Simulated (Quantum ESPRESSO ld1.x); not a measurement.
Results of a calculation; reference values are marked as such.
Question: Ionisation of the californium ion Cf+, [Rn] 5f10 7s1, to Cf2+, [Rn] 5f10, under several functionals. Scalar-relativistic Kohn-Sham, spin-unpolarised, spherical densities, point nucleus; ld1.x of Quantum ESPRESSO 7.5. The NIST Atomic Spectra Database gives 12.0 eV (semi-empirical). Rank these functionals by the error of their Delta-SCF ionisation energy: BLYP; B86b exchange with PBE correlation; PW86 exchange with PBE correlation; RPBE; rPW86 exchange with PBE correlation; HCTH/120; LDA (Slater exchange, Gunnarsson-Lundqvist correlation); Engel-Vosko exchange with Perdew-Wang LDA correlation; Slater X-alpha with alpha = 1.

Answer: From best to worst: RPBE 12.253 eV (+0.253); B86b exchange with PBE correlation 12.327 eV (+0.327); HCTH/120 12.374 eV (+0.374); PW86 exchange with PBE correlation 12.446 eV (+0.446); BLYP 12.467 eV (+0.467); rPW86 exchange with PBE correlation 12.520 eV (+0.520); Engel-Vosko exchange with Perdew-Wang LDA correlation 12.765 eV (+0.765); LDA (Slater exchange, Gunnarsson-Lundqvist correlation) 12.766 eV (+0.766); Slater X-alpha with alpha = 1 13.569 eV (+1.569). Spin polarisation and multiplet splitting are left out, so open shells lie too high by an amount that depends on their filling. Spin-orbit splitting is averaged out at the scalar-relativistic level.

Beside tabulated values, note that spin-unpolarised runs miss the spin-polarisation part of the exchange energy of open shells, and scalar-relativistic runs lack spin-orbit coupling.

Time and hardware: 18 timed runs behind this needed 1.6 to 2.4 s of wall time each (median 2 s), on one thread (processor not recorded).
